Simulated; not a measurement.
Results at the PBE0-D4/def2-TZVP geometry: HOMO energy (B3LYP/def2-TZVPP) -5.82 eV; size of the dipole moment (PBE/def2-TZVPP) 1.42 D; HOMO energy (ωB97M-V/def2-TZVPP) -7.95 eV.

Task: Which molecule gave them?
A. `[SnH3][CH]1C[SiH2]1`
B. `[F][Al]1[CH]=[C]1[SiH3]`
C. `F[C]1=C[BH][AlH]1`
D. `C[SiH]1[CH2][SnH2]1`

Result: D. The others give `[F][Al]1[CH]=[C]1[SiH3]`: -6.44, 0.38, -8.76; `F[C]1=C[BH][AlH]1`: -6.81, 0.13, -9.10; `[SnH3][CH]1C[SiH2]1`: -6.66, 0.78, -8.96.

B3LYP here is the variant with VWN-RPA as its local correlation; programs differ in this.

Wall times of runs on species here: PBE0-D4/def2-TZVP vibrational analysis (2 runs), 2.4 to 3.5 min each. They ran on 2 threads of Arm Neoverse V1. Shared hosts; development build.
